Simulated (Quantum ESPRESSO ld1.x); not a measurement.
The numbers below are computed, except where a source is named.
All-electron atom: U9+ in [Hg] 6p3. Code: ld1.x of Quantum ESPRESSO 7.5. Model: scalar-relativistic Kohn-Sham, LDA (Slater exchange, Perdew-Zunger correlation), spin-polarised, spherical densities, point nucleus; open shells are filled with parallel spins first.

X-ray form factor f0, the Fourier transform of the density (f0(0) = 83):

sin(theta)/lambda (1/angstrom)  f0 (electrons)
0.05                                    82.452
0.1                                     80.871
0.15                                    78.432
0.2                                     75.380
0.25                                    71.974
0.3                                     68.441
0.4                                     61.613
0.5                                     55.553
0.6                                     50.313
0.8                                     41.824
1                                       35.361
1.25                                    29.155
1.5                                     24.257
2                                       17.614

The calculation behind this took 1.1 s of wall time on one thread (processor not recorded).
